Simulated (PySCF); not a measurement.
**Th⁴⁴⁺: ionisation energy**

Th⁴⁴⁺ [Kr] 4d10 → Th⁴⁵⁺ [Kr] 4d9 [4d3/2^4 4d5/2^5, M_J = 5/2], as a difference of total energies. Computed with PySCF 2.14 in an uncontracted even-tempered set (16 s from 5.8 bohr⁻², ratio 2.8; 14 p from 7.5 bohr⁻², ratio 2.8; 9 d from 7.5 bohr⁻², ratio 2.8; 3 f from 34 bohr⁻², ratio 3), with the two-component X2C-1e Hamiltonian. Correlated levels: [Ar] 3d10 frozen; the 90 highest virtual spinors dropped. "Screened" scales the spin-orbit matrix elements by Boettger's factors to mimic the two-electron term; Breit and QED terms are absent.

| method | ionisation energy (eV) |
| --- | --- |
| GHF (spin-free) | 2409.1 |
| GMP2 (spin-free) | 2409.6 |
| GHF (screened spin-orbit) | 2388.3 |
| GMP2 (screened spin-orbit) | 2388.7 |

Breit and QED terms and the two-electron picture change are absent.

The spin-free rows lack the spin-orbit shift.

For comparison: 2390 ± 4 eV (theoretical estimate listed by NIST; NIST Atomic Spectra Database, ionization energies).
